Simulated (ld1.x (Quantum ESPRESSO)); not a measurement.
## Building the TM potential for U (Z = 92) (PBE, fully relativistic).

ld1.x (Quantum ESPRESSO) 7.5 was run on this input:

```
&input
   title='U', zed=92., rel=2, dft='PBE', iswitch=3,
   config='[Rn] 5f3 6d1 7s2 7p0', rel_dist='average',
   nld=7, rlderiv=4.50, eminld=-4.0, emaxld=5.0, deld=0.02
 /
 &inputp
   pseudotype=2, tm=.true., lloc=2,
   nlcc=.true.,
   file_pseudopw='U.UPF', file_wfcaegen='ae.wfc', file_wfcncgen='nc.wfc', file_beta='beta', file_chi='chi'
 /
4
7S  1  0   2.00   0.00  2.60  2.60  0.0
6P  2  1   6.00   0.00  3.20  3.20  0.0
5F  4  3   3.00   0.00  1.45  1.45  0.0
6D  3  2   1.00   0.00  4.15  4.15  0.0
 &test
   configts(1)='5f3 6p6 6d1 7s2 7p0'
 /
```

Command:

```bash
ld1.x < U.in > U.out
```

The program printed (shortened: banner, matrices, multipoles, cross overlaps and the repeated all-electron block are left out):

```
Program LD1 v.7.5
 classical turning point too close to mesh           7           0          -1
 classical turning point too close to mesh           7           1           1
 classical turning point too close to mesh           7           1          -2
     --------------------------- All-electron run ----------------------------

     U
     dirac relativistic calculation

     atomic number is 92.00
     dft =PBE   lsd =0 sic =0 latt =0  beta=0.20 tr2=1.0E-14
     Exchange-correlation= PBE
                           (   1   4   3   4   0   0   0)
     mesh =1291 r(mesh) =  99.80432 a.u. xmin = -7.00 dx = 0.01250
     1 Ry =  13.60569312 eV, c = 137.03599908

     n l j   nl                  e(Ry)          e(Ha)          e(eV)
     Spin orbit split results
     1 0 0.5 1S 1( 2.00)     -8513.7369     -4256.8685   -115835.2920
     2 0 0.5 2S 1( 2.00)     -1589.9294      -794.9647    -21632.0918
     2 1 0.5 2P 1( 2.00)     -1532.6619      -766.3309    -20852.9273
     2 1 1.5 2P 1( 4.00)     -1251.1734      -625.5867    -17023.0816
     3 0 0.5 3S 1( 2.00)      -401.3102      -200.6551     -5460.1033
     3 1 0.5 3P 1( 2.00)      -375.3817      -187.6909     -5107.3283
     3 1 1.5 3P 1( 4.00)      -310.5203      -155.2601     -4224.8438
     4 0 0.5 4S 1( 2.00)      -102.2448       -51.1224     -1391.1119
     4 1 0.5 4P 1( 2.00)       -90.5814       -45.2907     -1232.4228
     4 1 1.5 4P 1( 4.00)       -73.6730       -36.8365     -1002.3727
     3 2 1.5 3D 1( 4.00)      -269.6540      -134.8270     -3668.8302
     3 2 2.5 3D 1( 6.00)      -256.5038      -128.2519     -3489.9121
     5 0 0.5 5S 1( 2.00)       -22.6969       -11.3485      -308.8076
     5 1 0.5 5P 1( 2.00)       -18.1795        -9.0898      -247.3452
     5 1 1.5 5P 1( 4.00)       -14.1845        -7.0922      -192.9897
     4 2 1.5 4D 1( 4.00)       -55.1548       -27.5774      -750.4191
     4 2 2.5 4D 1( 6.00)       -52.0473       -26.0237      -708.1399
     6 0 0.5 6S 1( 2.00)        -3.4987        -1.7494       -47.6024
     5 2 1.5 5D 1( 4.00)        -7.5913        -3.7956      -103.2845
     5 2 2.5 5D 1( 6.00)        -6.9992        -3.4996       -95.2291
     4 3 2.5 4F 1( 6.00)       -27.7177       -13.8589      -377.1186
     4 3 3.5 4F 1( 8.00)       -26.9083       -13.4541      -366.1060
     6 1 0.5 6P 1( 2.00)        -2.1976        -1.0988       -29.8993
     6 1 1.5 6P 1( 4.00)        -1.5461        -0.7731       -21.0364
     5 3 2.5 5F 1( 1.29)        -0.2718        -0.1359        -3.6974
     5 3 3.5 5F 1( 1.71)        -0.2108        -0.1054        -2.8684
     6 2 1.5 6D 1( 0.40)        -0.1937        -0.0968        -2.6350
     6 2 2.5 6D 1( 0.60)        -0.1576        -0.0788        -2.1443
     7 0 0.5 7S 1( 2.00)        -0.3118        -0.1559        -4.2421
     7 1 0.5 7P 1( 0.00)        -0.1170        -0.0585        -1.5923
     7 1 1.5 7P 1( 0.00)        -0.0753        -0.0377        -1.0250
     Averaged results
     1 0     1S 1( 2.00)     -8513.7369     -4256.8685   -115835.2920
     2 0     2S 1( 2.00)     -1589.9294      -794.9647    -21632.0918
     2 1     2P 1( 6.00)     -1345.0029      -672.5015    -18299.6969
     3 0     3S 1( 2.00)      -401.3102      -200.6551     -5460.1033
     3 1     3P 1( 6.00)      -332.1408      -166.0704     -4519.0053
     4 0     4S 1( 2.00)      -102.2448       -51.1224     -1391.1119
     4 1     4P 1( 6.00)       -79.3092       -39.6546     -1079.0561
     3 2     3D 1(10.00)      -261.7639      -130.8820     -3561.4793
     5 0     5S 1( 2.00)       -22.6969       -11.3485      -308.8076
     5 1     5P 1( 6.00)       -15.5162        -7.7581      -211.1082
     4 2     4D 1(10.00)       -53.2903       -26.6452      -725.0516
     6 0     6S 1( 2.00)        -3.4987        -1.7494       -47.6024
     5 2     5D 1(10.00)        -7.2360        -3.6180       -98.4513
     4 3     4F 1(14.00)       -27.2552       -13.6276      -370.8257
     6 1     6P 1( 6.00)        -1.7633        -0.8816       -23.9907
     5 3     5F 1( 3.00)        -0.2369        -0.1185        -3.2237
     6 2     6D 1( 1.00)        -0.1720        -0.0860        -2.3406
     7 0     7S 1( 2.00)        -0.3118        -0.1559        -4.2421
     7 1     7P 1( 0.00)        -0.0892        -0.0446        -1.2141

     final scf error:  3.1E-15 reached in  30 iterations

     Etot =  -56165.764039 Ry,  -28082.882020 Ha, -764174.149535 eV

     Ekin =   68935.568485 Ry,   34467.784243 Ha,  937916.190071 eV
     Encl = -145090.380266 Ry,  -72545.190133 Ha,-1974055.188998 eV
     Eh   =   20946.396324 Ry,   10473.198162 Ha,  284990.240415 eV
     Exc  =    -957.348582 Ry,    -478.674291 Ha,  -13025.391023 eV

     normalization and overlap integrals

     s(1S/1S) =  1.000000  <r> =   0.0136  <r2> =    0.0003  r(max) =   0.0082
     s(2S/2S) =  1.000000  <r> =   0.0565  <r2> =    0.0039  r(max) =   0.0481
     s(2P/2P) =  1.000000  <r> =   0.0458  <r2> =    0.0027  r(max) =   0.0352
     s(2P/2P) =  1.000000  <r> =   0.0560  <r2> =    0.0038  r(max) =   0.0435
     s(3S/3S) =  1.000000  <r> =   0.1471  <r2> =    0.0249  r(max) =   0.1375
     s(3P/3P) =  1.000000  <r> =   0.1382  <r2> =    0.0224  r(max) =   0.1275
     s(3P/3P) =  1.000000  <r> =   0.1566  <r2> =    0.0285  r(max) =   0.1445
     s(4S/4S) =  1.000000  <r> =   0.3199  <r2> =    0.1157  r(max) =   0.3060
     s(4P/4P) =  1.000000  <r> =   0.3183  <r2> =    0.1155  r(max) =   0.3022
     s(4P/4P) =  1.000000  <r> =   0.3548  <r2> =    0.1430  r(max) =   0.3339
     s(3D/3D) =  1.000000  <r> =   0.1351  <r2> =    0.0214  r(max) =   0.1112
     s(3D/3D) =  1.000000  <r> =   0.1405  <r2> =    0.0230  r(max) =   0.1154
     s(5S/5S) =  1.000000  <r> =   0.6677  <r2> =    0.4984  r(max) =   0.6317
     s(5P/5P) =  1.000000  <r> =   0.6950  <r2> =    0.5424  r(max) =   0.6559
     s(5P/5P) =  1.000000  <r> =   0.7741  <r2> =    0.6725  r(max) =   0.7249
     s(4D/4D) =  1.000000  <r> =   0.3517  <r2> =    0.1425  r(max) =   0.3217
     s(4D/4D) =  1.000000  <r> =   0.3626  <r2> =    0.1513  r(max) =   0.3339
     s(6S/6S) =  1.000000  <r> =   1.4742  <r2> =    2.4280  r(max) =   1.3542
     s(5D/5D) =  1.000000  <r> =   0.8681  <r2> =    0.8561  r(max) =   0.7813
     s(5D/5D) =  1.000000  <r> =   0.8963  <r2> =    0.9126  r(max) =   0.8112
     s(4F/4F) =  1.000000  <r> =   0.3521  <r2> =    0.1453  r(max) =   0.2839
     s(4F/4F) =  1.000000  <r> =   0.3575  <r2> =    0.1496  r(max) =   0.2874
     s(6P/6P) =  1.000000  <r> =   1.6513  <r2> =    3.0667  r(max) =   1.4780
     s(6P/6P) =  1.000000  <r> =   1.8930  <r2> =    4.0399  r(max) =   1.6748
     s(5F/5F) =  1.000000  <r> =   1.4780  <r2> =    2.7675  r(max) =   1.0547
     s(5F/5F) =  1.000000  <r> =   1.5347  <r2> =    3.0199  r(max) =   1.0679
     s(6D/6D) =  1.000000  <r> =   3.1613  <r2> =   11.9966  r(max) =   2.3472
     s(6D/6D) =  1.000000  <r> =   3.3900  <r2> =   13.8698  r(max) =   2.4675
     s(7S/7S) =  1.000000  <r> =   4.0670  <r2> =   18.7098  r(max) =   3.5016
     s(7P/7P) =  1.000000  <r> =   5.4171  <r2> =   33.7211  r(max) =   4.4403
     s(7P/7P) =  1.000000  <r> =   6.3832  <r2> =   46.8952  r(max) =   5.1588

     ------------------------ End of All-electron run ------------------------

     --------------------- Generating NC pseudopotential ---------------------

      Generating local pot.: lloc=2, j= 1.50, matching radius rcloc =   4.1500

      Generating local pot.: lloc=2, j= 2.50, matching radius rcloc =   4.1500

      Computing core charge for nlcc:

       r > 1.21 : true rho core
       r < 1.21 : rho core = a sin(br)/r    a=  16.04  b=   2.17

      Integrated core pseudo-charge :  12.62

     Fully relativistic calculation: |psi|^2

     Wfc 7S LC norm =  0.99996401 SC norm =  0.00003500 missing  0.00000099

     Wfc 6P LC norm =  0.99976872 SC norm =  0.00023128 missing  0.00000000

     Wfc 6P LC norm =  0.99982359 SC norm =  0.00017639 missing  0.00000002

     Wfc 5F LC norm =  0.99970591 SC norm =  0.00029409 missing  0.00000000

     Wfc 5F LC norm =  0.99972159 SC norm =  0.00027830 missing  0.00000011

      Wfc   7S  rcut= 2.594  Using Troullier-Martins method

      Wfc   6P  rcut= 3.168  Using Troullier-Martins method

      Wfc   6P  rcut= 3.168  Using Troullier-Martins method

      Wfc   5F  rcut= 1.460  Using Troullier-Martins method

      Wfc   5F  rcut= 1.460  Using Troullier-Martins method

     ------------------- End of pseudopotential generation -------------------

 classical turning point too close to mesh           7           0          -1
 classical turning point too close to mesh           7           1           1
 classical turning point too close to mesh           7           1          -2
     Computing logarithmic derivative in   4.52438
     Computing logarithmic derivative in   4.52438
     Computing the partial wave expansion
     R is outside the sphere for l=    0 j= 0.50
     R is outside the sphere for l=    1 j= 0.50
     R is outside the sphere for l=    1 j= 1.50
       no projector for channel:   2
       no projector for channel:   2
     R is outside the sphere for l=    3 j= 2.50
     R is outside the sphere for l=    3 j= 3.50

     ---------------------- Testing the pseudopotential ----------------------

     U
     dirac relativistic calculation

     atomic number is 92.00   valence charge is 12.00
     dft =PBE   lsd =0 sic =0 latt =0  beta=0.20 tr2=1.0E-14
     mesh =1291 r(mesh) =  99.80432 xmin = -7.00 dx = 0.01250

     n l  j  nl             e AE (Ry)       e PS (Ry)    De AE-PS (Ry)
     4 3 2.5 5F   1( 1.29)       -0.27175       -0.27167       -0.00009
     4 3 3.5 5F   1( 1.71)       -0.21082       -0.21083        0.00001
     2 1 0.5 6P   1( 2.00)       -2.19756       -2.19756       -0.00000
     2 1 1.5 6P   1( 4.00)       -1.54614       -1.54614       -0.00000
     3 2 1.5 6D   1( 0.40)       -0.19367       -0.17119       -0.02248  !
     3 2 2.5 6D   1( 0.60)       -0.15761       -0.17119        0.01359  !
     1 0 0.5 7S   1( 2.00)       -0.31179       -0.31179       -0.00000
     3 1 0.5 7P   1( 0.00)       -0.11703       -0.12214        0.00511  !
     3 1 1.5 7P   1( 0.00)       -0.07533       -0.07919        0.00385

     eps = 9.6E-15  iter = 17

     Etot =  -56165.764039 Ry,  -28082.882020 Ha, -764174.149535 eV
     Etotps =   -92.258562 Ry,     -46.129281 Ha,   -1255.241688 eV

     Ekin =      44.671415 Ry,      22.335707 Ha,     607.785560 eV
     Encl =    -137.584760 Ry,     -68.792380 Ha,   -1871.936019 eV
     Ehrt =      61.341020 Ry,      30.670510 Ha,     834.587100 eV
     Ecxc =     -34.057228 Ry,     -17.028614 Ha,    -463.372187 eV
     (Ecc =     -20.495588 Ry,     -10.247794 Ha,    -278.856681 eV)
     Epseu=     -26.629010 Ry,     -13.314505 Ha,    -362.306142 eV

     ---------------------- End of pseudopotential test ----------------------
```

Note: ghost state, extra bound levels that the all-electron valence spectrum of the same l lacks: s at -7.1 eV. A true bound ghost makes a file unfit for plane-wave use. The potential misses its own reference levels by up to 0.3 eV.

Generation and configuration tests took about 4.5 s on one core of a shared server CPU.
